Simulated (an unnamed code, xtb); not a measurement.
**Isomers of C4H5NSi in order of energy**

3 gas-phase structures of C4H5NSi, from a drawn sample of its isomers (lower ones may exist). Each was relaxed with GFN2-xTB:

A. `N#CCC#C[SiH3]`, a singlet
B. `C#C[C@@H]([SiH3])C#N`, a singlet
C. `N#CC#CC[SiH3]`, a singlet

**Question.** Estimate their order in r2SCAN-D4/def2-SVP//GFN2-xTB energy at these geometries, lowest first.

**Answer.** Calculated order at r2SCAN-D4/def2-SVP//GFN2-xTB: C (0.0), A (3.8), B (13.6) kcal/mol. CCSD(T)/def2-SVP + ΔMP2/def2-TZVPP after further relaxation puts A lowest instead.

Energies above the lowest of each column, in kcal/mol; the last columns are at r2SCAN-D4/def2-SVP geometries:

```tsv
structure	GFN2-xTB	HF/STO-3G	r2SCAN-D4/def2-SVP//GFN2-xTB	r2SCAN-D4/def2-SVP	CCSD(T)/def2-SVP + ΔMP2/def2-TZVPP
C	0.0	2.1	0.0	0.0	3.2
A	0.8	0.0	3.8	3.4	0.0
B	5.7	12.1	13.6	12.8	9.4
```

CCSD(T)/def2-SVP + ΔMP2/def2-TZVPP puts A lowest; GFN2-xTB picks C, r2SCAN-D4/def2-SVP//GFN2-xTB picks C, r2SCAN-D4/def2-SVP picks C. CCSD(T)/def2-SVP + ΔMP2/def2-TZVPP orders those it was run on as A (0.0), C (3.2), B (9.4) kcal/mol. A keeps a small imaginary mode. ΔMP2 is the change of the MP2 energy from the smaller to the larger basis.

Programs: unnamed code, xtb 6.7.1.

Wall-clock times with 11 atoms in the input: unnamed code (15 runs), 0.51 to 57 s each. They ran on 2 threads of AMD EPYC (Zen 3). The times give a sense of scale. The hosts were shared, so the times are rough. The unnamed code was a development build.
